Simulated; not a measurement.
Reaction (ligand exchange at the Si–Cl bond): `C[Si](O)([SiH3])Cl` + NH₃ → `C[Si](N)(O)[SiH3]` + HCl

Program: an electronic-structure code. Geometries: PBE0-D4/def2-TZVP. ΔE: electronic, gas phase. CBS: MP2 limit from def2 TZ/QZ plus the TZ coupled-cluster correction, frozen cores. This one scheme is used for every species. DFT in def2-TZVPP. One conformer a species, not always the lowest.

`C[Si](O)([SiH3])Cl`:

Cartesian coordinates in Å:
```
C 1.034 0.682 -1.226
Si -0.456 0.294 -0.186
O -0.962 1.590 0.686
Si -0.157 -1.450 1.343
Cl -1.960 -0.269 -1.504
H 1.351 -0.200 -1.788
H 0.810 1.476 -1.942
H 1.864 1.007 -0.594
H -1.263 2.369 0.213
H 0.901 -1.102 2.330
H 0.266 -2.671 0.607
H -1.428 -1.726 2.061
```

NH₃:

```xyz
4

N    -0.027   -0.160   -0.231
H     0.942    0.066   -0.040
H    -0.524    0.718   -0.321
H    -0.391   -0.624    0.592
```

`C[Si](N)(O)[SiH3]`:

Z-matrix (Å, degrees):
```
C
Si 1 1.866
H 1 1.094 2 110.9
H 1 1.093 2 111.3 3 120.5
H 1 1.092 2 110.5 3 -119.7
N 2 1.721 1 106.0 3 -54.7
O 2 1.653 1 112.7 3 65.2
Si 2 2.347 1 112.1 3 -179.1
H 6 1.007 2 121.6 1 -169.6
H 6 1.007 2 120.3 1 -21.1
H 7 0.960 2 115.7 1 -73.4
H 8 1.492 2 109.8 1 53.4
H 8 1.491 2 110.6 1 171.8
H 8 1.489 2 112.9 1 -66.8
```

HCl:

Cartesian coordinates in Å:
```
Cl -0.100 0.545 0.320
H 0.100 -0.545 -0.320
```

| level | ΔE (kcal/mol) |
| --- | --- |
| ωB97M-V | 12.5 |
| B2PLYP | 12.3 |
| PBE | 13.0 |
| MP2/def2-QZVPP | 13.0 |

(1) What does CCSD(T)/CBS give? (Best estimate.)

Largest T1 diagnostic among the species: 0.012.

Results:

(1) The calculation gave: +12.4 kcal/mol. The listed levels differ from it by 0.1, -0.1, 0.6, 0.6 kcal/mol.

CCSD(T)/CBS has its own doubt, a few kJ/mol and more with outer-core shells, so smaller differences from it don't rank the levels.

Wall times of runs on species here (2 to 14 atoms): B97M-V/def2-TZVPP single point (3 runs), 0.7 to 13 s each on 2 to 4 threads; MP2/def2-QZVPP single point (2 runs), 5.5 to 30 s each on 2 to 4 threads, plus one NVIDIA H100 GPU for one of the runs. They ran on AMD EPYC 7R13 or Arm Neoverse V1 (where recorded). Some hosts and some GPUs were shared with other jobs. The program was a development build.
